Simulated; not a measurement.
All-electron atom: No LXXIII in [Ar] 3d10 4s1.75 5s0.25 (fractional occupations, a model configuration).

All-electron calculation, Dirac Kohn-Sham, RPBE, spin-unpolarised, spherical densities, finite nucleus; Fermi nuclear charge, rms radius 5.9 fm (estimated from 0.836 A^(1/3) + 0.57 fm). Program: a radial shooting solver on a logarithmic mesh with Libxc functionals.

Energy parts (hartree):
| part | energy |
|---|---|
| total | -31785.5717 |
| kinetic | 42776.4647 |
| electron-nucleus | -78678.0408 |
| Hartree | 4501.5227 |
| exchange-correlation | -385.5182 |

Orbitals (lengths in bohr, moments of r in powers of bohr; <r^-3> diverges for s and p1/2; r(90%) holds 90 % of the orbital's charge):
\begin{tabular}{lrrrrr}
orbital & occ. & eigenvalue (hartree) & <r^-3> & r(90%) & small-component weight \\ \hline
1s1/2 & 2 & -5678.646 & - & 0.0218 & 1.63e-01 \\
2s1/2 & 2 & -1250.220 & - & 0.0762 & 3.94e-02 \\
2p1/2 & 2 & -1218.694 & - & 0.0652 & 3.97e-02 \\
2p3/2 & 4 & -979.0221 & 52110 & 0.0806 & 3.20e-02 \\
3s1/2 & 2 & -450.0442 & - & 0.182 & 1.42e-02 \\
3p1/2 & 2 & -435.8221 & - & 0.174 & 1.42e-02 \\
3p3/2 & 4 & -376.5631 & 14300 & 0.200 & 1.20e-02 \\
3d3/2 & 4 & -355.2515 & 2580 & 0.177 & 1.18e-02 \\
3d5/2 & 6 & -343.7986 & 1859 & 0.184 & 1.13e-02 \\
4s1/2 & 1.75 & -224.0795 & - & 0.345 & 6.69e-03 \\
4p1/2 & 0 & -217.7542 & - & 0.341 & 6.61e-03 \\
4p3/2 & 0 & -196.4933 & 5401 & 0.377 & 5.89e-03 \\
4d3/2 & 0 & -187.3695 & 995.2 & 0.363 & 5.70e-03 \\
4d5/2 & 0 & -183.1351 & 702.9 & 0.372 & 5.54e-03 \\
4f5/2 & 0 & -173.4930 & 204.2 & 0.333 & 5.15e-03 \\
4f7/2 & 0 & -172.0496 & 189.5 & 0.337 & 5.09e-03 \\
5s1/2 & 0.25 & -134.0557 & - & 0.563 & 3.88e-03 \\
6s1/2 & 0 & -89.04561 & - & 0.833 & 2.55e-03 \\
\end{tabular}

The highest occupied level is 5s1/2 at -3647.8 eV. The configuration is held as typed, so some empty levels lie below it. Summed over all electrons, <r^2> = 0.4945 bohr^2, which gives a Langevin (diamagnetic) susceptibility term of -0.392 x 10^-6 cm^3/mol.

Run time: the calculation behind this needed 0.13 s of wall time on one thread (processor not recorded).
